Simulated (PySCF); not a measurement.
GaO (SMILES [O]=[Ga]), doublet, geometry from GFN2-xTB (such geometries of metal compounds can be far from the true shape).

Input for PySCF:
```python
from pyscf import gto, scf, dft

mol = gto.Mole()
mol.atom = '''
    Ga   -0.000000   -0.000000   -0.337701
    O     0.000000    0.000000    1.308590
'''
mol.basis = 'sto-3g'
mol.charge = 0
mol.spin = 1
mol.verbose = 4
mol.build()

mf = dft.UKS(mol)
mf.xc = 'b3lyp'
mf = mf.density_fit(auxbasis='def2-universal-jkfit')
mf.kernel()
mf.analyze()
```

Task: What number of basis functions does PySCF with DF-B3LYP/STO-3G give?

Result: 23

Task: Estimate the dipole moment that DF-B3LYP/STO-3G returns for this input.

Result: 0.44 D

Task: Predict the nuclear repulsion energy from DF-B3LYP/STO-3G.

Result: 79.7161 Eh

Task: Estimate the total energy that DF-B3LYP/STO-3G returns for this input.

Result: -1976.4266 Eh

The dipole moment and total energy belong to the state on which the SCF converged, which isn't shown to be the lowest. Its unpaired electron sits mostly in Ga 3dz² (spin population 0.73), so the Ga 3d shell has a hole. In real GaO that shell is full, so these two values say little about the true molecule.
